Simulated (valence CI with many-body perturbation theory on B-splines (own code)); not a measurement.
# Sensitivity of CI+MBPT for Og⁴⁵⁺

Calculated by relativistic CI+MBPT: five valence electrons over a frozen Dirac-Fock core [Xe] 4f14, a basis of 6 s, 6 p, 5 d, 5 f, 1 g functions for each j, with the one-electron correlation potential Σ1, the two-electron term Σ2, the three-electron term Σ3, Breit, model QED; selected CI, second order for the rest, scaled by the run's own slope (own B-spline code, finite nucleus).

The last digits are not significant, and no measured levels were compared; by estimate large intervals hold to a few tenths of a per cent, small ones and those within an open d or f shell to about a per cent. Only levels of the ground parity were solved; by the run's estimate the other parity begins above the list, which can be wrong where configurations are misplaced. The start configuration was taken from a lighter ion of the sequence.

The reference run has the lowest level (5d3/2^4 5d5/2) J=5/2 and an ionisation energy of 1778.78 eV. Its largest variational space holds 10000 state functions.

Levels are named by their leading jj configuration (3d3/2^4 stands for four electrons in 3d with j = 3/2), which in mixed levels can hold well under half, so a name can repeat and another be missing. Letters in brackets count levels of one name in rising energy.

Changed runs:
A. correlating orbitals by l 3 3 3 3 1 → 6 2 1 4 0
B. scale of Σ1 1 → 0; scale of Σ2 1 → 0; three-electron term on → off
C. correlating orbitals by l 3 3 3 3 1 → 4 4 0 0 0
D. Davidson iteration limit 60 → 1 (bad on purpose)

Excitation energies of the reference run in cm⁻¹, and shifts in cm⁻¹:

| Level | Reference | A | B | C | D |
| --- | --- | --- | --- | --- | --- |
| (5d3/2^3 5d5/2^2) J=5/2 [a] | 400613 | -552 | -5913 | -727 | +29 |
| (5d3/2^3 5d5/2^2) J=7/2 [a] | 433049 | +351 | -3822 | +249 | -21 |
| (5d3/2^3 5d5/2^2) J=3/2 [a] | 437871 | +299 | -4940 | +259 | -192 |
| (5d3/2^3 5d5/2^2) J=11/2 | 441498 | +365 | -2516 | +280 | -338 |
| (5d3/2^3 5d5/2^2) J=9/2 | 454665 | +954 | -2298 | +890 | +86 |
| (5d3/2^3 5d5/2^2) J=5/2 [b] | 465137 | +1275 | -3155 | +1279 | +254 |
| (5d3/2^3 5d5/2^2) J=7/2 [b] | 476461 | +1351 | -1921 | +1370 | +90 |
| (5d3/2^3 5d5/2^2) J=1/2 | 478135 | +1553 | -3225 | +1578 | -470 |
| (5d3/2^3 5d5/2^2) J=3/2 [b] | 529770 | +2109 | -3136 | +2382 | -73 |
| (5d3/2^2 5d5/2^3) J=5/2 [a] | 829642 | -530 | -11062 | -760 | -161 |
| (5d3/2^2 5d5/2^3) J=7/2 [a] | 856693 | +297 | -9008 | +115 | -119 |
| (5d3/2^2 5d5/2^3) J=11/2 | 862088 | +276 | -7771 | +109 | -224 |
| Ionisation energy (eV) | 1778.78 | -0.18 | -5.11 | -0.22 | -0.11 |

Run D: The Davidson iterations stopped at their limit.

Cost: 5 timed runs behind this (1 unconverged or failed) lasted 57 to 92 s of wall time each (median 77 s), on one thread of Arm Neoverse V1. The hosts were shared with other jobs, which can slow a run.
